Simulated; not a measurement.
All-electron atom: Sc4+ in [Ne] 3s2 3p5 (the NIST ground configuration).

Method: non-relativistic Kohn-Sham, revTPSS, spin-polarised, spherical densities, point nucleus; open shells are filled with parallel spins first; meta-GGA in the generalised Kohn-Sham scheme; computed with a radial shooting solver on a logarithmic mesh with Libxc functionals.

Energy parts (hartree):
| part | energy |
|---|---|
| total | -756.05564 |
| kinetic | 755.40489 |
| electron-nucleus | -1756.11082 |
| Hartree | 281.79910 |
| exchange-correlation | -37.14880 |

Orbitals (lengths in bohr, moments of r in powers of bohr; <r^-3> diverges for s and p1/2; r(max) is where P^2 peaks):
orbital  occ.  eigenvalue (hartree)  <r^-3>   r(max)   <1/r>     <r^2>
1s up       1             -163.1838       -  0.04834   20.55  0.007255
1s down     1             -163.1715       -  0.04834   20.55  0.007254
2s up       1             -19.42811       -   0.2850   4.260    0.1408
2s down     1             -19.41922       -   0.2851   4.259    0.1407
2p up       3             -16.34842   217.8   0.2331   4.183    0.1173
2p down     3             -16.33210   217.7   0.2332   4.182    0.1173
3s up       1              -3.91790       -   0.9133   1.347     1.228
3s down     1              -3.85257       -   0.9139   1.343     1.236
3p up       3              -3.09708   27.43   0.9377   1.248     1.378
3p down     2              -3.03545   27.20   0.9393   1.242     1.392
3d up       0              -1.84971   2.484   0.9358   1.026     1.767
3d down     0              -1.79878   2.455   0.9393   1.018     1.811
4s up       0              -1.29502       -    2.346  0.5362     7.051
4s down     0              -1.28090       -    2.359  0.5322     7.146

The highest occupied level is 3p down at -82.599 eV. The electron density at the nucleus is 6195 e/bohr^3. For comparison, the ionisation energy in NIST's Atomic Spectra Database is 91.95 eV (semi-empirical). In exact Kohn-Sham theory the highest level is minus the ionisation energy, but local and semilocal functionals leave it too shallow, through self-interaction and a potential that decays too fast; potentials with the right tail come closer. Summed over all electrons, <r^2> = 10.38 bohr^2, which gives a Langevin (diamagnetic) susceptibility term of -8.22 x 10^-6 cm^3/mol. Spin moment in Bohr magnetons: 1. The density falls to 0.001 e/bohr^3 at r = 2.58 bohr. Virial ratio -V/T = 2.00086. The spin density at the nucleus is 0.2497 e/bohr^3 (1s -0.1285, 2s 0.1559, 3s 0.2223), a Fermi contact field of 13.1 T.

Cost: the run behind this needed 0.16 s of wall time on one thread (processor not recorded).
